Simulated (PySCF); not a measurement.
In(Cl)3(NH3) (Cl3H3InN), SMILES N.[Cl][In]([Cl])[Cl] (of its parts, which are bonded in the computed structure), neutral, multiplicity 1.

The structure is a stationary point at B3LYP-D3(BJ)/def2-SVP. The structure was generated by enumeration; whether it is a known compound was not checked. The def2 effective core potentials stand for the cores of In; spin–orbit coupling is left out.

Calculation: TDA-PBE/def2-SVPD (PySCF).

Vertical excitations; the highest root listed may be one member of a degenerate set. Isolated molecule, no solvent. State labels are in the subgroup Cs.

| state | symmetry | energy (eV) | λ (nm) | f | main pairs |
|---|---|---|---|---|---|
| S1 | A" | 4.43 | 280 | 0.000 | HOMO→LUMO 100 % |
| S2 | A' | 4.60 | 269 | 0.000 | HOMO−4→LUMO, HOMO−1→LUMO (degenerate set) |
| S3 | A" | 4.60 | 269 | 0.000 | HOMO−3→LUMO, HOMO−2→LUMO (degenerate set) |
| S4 | A" | 4.68 | 265 | 0.046 | HOMO−2→LUMO, HOMO−3→LUMO (degenerate set) |
| S5 | A' | 4.68 | 265 | 0.046 | HOMO−1→LUMO, HOMO−4→LUMO (degenerate set) |
| S6 | A' | 4.80 | 258 | 0.047 | HOMO−5→LUMO 99 % |
| S7 | A" | 5.93 | 209 | 0.000 | HOMO→LUMO+1 100 % |
| S8 | A' | 6.07 | 204 | 0.016 | HOMO−1→LUMO+1, HOMO−7→LUMO (degenerate set) |
| S9 | A" | 6.07 | 204 | 0.016 | HOMO−2→LUMO+1, HOMO−6→LUMO (degenerate set) |
| S10 | A' | 6.12 | 203 | 0.003 | HOMO−4→LUMO+1 86 % |
| T1 | A" | 4.17 | 298 | 0 | HOMO→LUMO 100 % |
| T2 | A" | 4.29 | 289 | 0 | HOMO−2→LUMO (degenerate set) |
| T3 | A' | 4.29 | 289 | 0 | HOMO−1→LUMO (degenerate set) |
| T4 | A' | 4.35 | 285 | 0 | HOMO−4→LUMO 99 % |
Triplets are in the Tamm–Dancoff approximation.
